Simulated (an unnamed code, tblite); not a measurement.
Removing an electron: SnHMe2(OSiMe3) (C₅H₁₆OSiSn). The state is a singlet with charge 0. Geometry: PBE-D4/def2-SVP. The unnamed code, gas phase; energy differences of separate SCF runs; the oxidised species was run as a doublet alone.

```tsv
atom	x (Å)	y (Å)	z (Å)
Sn1	-0.894	0.875	1.426
H2	-1.125	2.258	0.391
C3	-2.754	0.055	2.164
H4	-3.429	-0.153	1.312
H5	-3.245	0.766	2.857
H6	-2.541	-0.890	2.698
C7	0.580	1.229	2.970
H8	1.521	1.583	2.507
H9	0.773	0.281	3.507
H10	0.217	1.991	3.688
O11	-0.125	-0.613	0.299
Si12	0.571	-0.572	-1.230
C13	-0.741	-0.166	-2.533
C14	1.298	-2.281	-1.554
C15	1.936	0.742	-1.296
H16	-0.314	-0.175	-3.558
H17	-1.179	0.840	-2.362
H18	-1.568	-0.905	-2.504
H19	0.510	-3.060	-1.497
H20	1.767	-2.339	-2.559
H21	2.071	-2.530	-0.799
H22	1.527	1.757	-1.108
H23	2.717	0.542	-0.533
H24	2.431	0.763	-2.289
```

In the def2 sets Sn takes a core potential; there is no spin–orbit coupling. The xTB rows come from tblite. HOMO above LUMO, or a gap near zero within one spin, warns that the state may not be the lowest or that an electron is smeared out.

```json
{"level": "GFN1-xTB", "−HOMO (eV)": "11.04", "vertical IE (eV)": "13.42", "−LUMO (eV)": "6.62", "HOMO–LUMO gap (eV)": "4.42", "remarks": "–"}
{"level": "GFN2-xTB", "−HOMO (eV)": "10.19", "vertical IE (eV)": "12.63", "−LUMO (eV)": "6.25", "HOMO–LUMO gap (eV)": "3.94", "remarks": "–"}
{"level": "HF/def2-TZVP", "−HOMO (eV)": "10.58", "vertical IE (eV)": "8.34", "−LUMO (eV)": "-2.60", "HOMO–LUMO gap (eV)": "13.18", "remarks": "–"}
{"level": "PBE-D4/def2-TZVP", "−HOMO (eV)": "6.01", "vertical IE (eV)": "8.49", "−LUMO (eV)": "0.78", "HOMO–LUMO gap (eV)": "5.23", "remarks": "gap within one spin near zero (+1 doublet)"}
{"level": "PBE0-D4/def2-TZVP", "−HOMO (eV)": "7.39", "vertical IE (eV)": "8.95", "−LUMO (eV)": "-0.15", "HOMO–LUMO gap (eV)": "7.54", "remarks": "–"}
```

Relaxing the oxidised species (PBE-D4/def2-SVP) changes its energy by -0.22 eV at PBE-D4/def2-TZVP, so the adiabatic ionisation energy to this nearest minimum is 8.26 eV. At PBE0-D4/def2-TZVP it is 8.69 eV.    Raw xTB energy differences between charge states are shifted by several eV; the methods need an empirical correction for them.

Cost: 11 timed runs behind this (inputs of 24 atoms; wall time), on 1 to 2 threads of AMD EPYC 7R13, plus one NVIDIA H100 GPU for 7 of the runs. Among them: PBE0-D4/def2-TZVP single point in the unnamed code (2 runs), 3.4 to 20 s each on one NVIDIA H100 GPU, with 2 threads; PBE-D4/def2-TZVP single point in the unnamed code (3 runs), 4.6 to 16 s each on one NVIDIA H100 GPU, with 2 threads. Each time covers all that its run computed. The hosts and some GPUs were shared, and the unnamed code was a development build.
